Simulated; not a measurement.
Polarisability of the rutherfordium ion Rf2+, [Rn] 5f14 7s2, at imaginary frequency. Method: scalar-relativistic Kohn-Sham, LB94 model potential, spin-polarised, spherical densities, finite nucleus; Fermi nuclear charge, rms radius 5.95 fm (estimated from 0.836 A^(1/3) + 0.57 fm); computed with a radial shooting solver on a logarithmic mesh with Libxc functionals. Response by self-consistent Sternheimer equations with the Hartree and adiabatic LDA kernel, the relativistic mass of each level held fixed and spin-orbit coupling left out.

w (hartree),alpha1(iw) (bohr^3),alpha2(iw) (bohr^5)
0.00266,23.86,393.2
0.0143,23.83,379.0
0.0360,23.65,319.1
0.0697,23.08,226.6
0.118,21.77,155.5
0.186,19.37,115.2
0.280,15.92,90.48
0.413,12.05,70.39
0.605,8.577,51.22
0.892,5.900,33.85
1.35,3.929,20.20
2.12,2.438,10.80
3.59,1.311,4.933
6.94,0.5322,1.697
17.5,0.1221,0.3291

Static values: alpha1 = 23.86 bohr^3 (3.536 angstrom^3; uncoupled 41.10), alpha2 = 393.7 bohr^5, alpha3 = 1511 bohr^7. C6 = 198.4, C8 = 7448, triple-dipole C9 = 3190 atomic units. One-pole (London) frequency 4 C6 / (3 alpha1^2) = 0.465 hartree, against 0.946 for minus the highest occupied eigenvalue.

Run time: the calculation behind this took 2.5 s of wall time on one thread (processor not recorded).
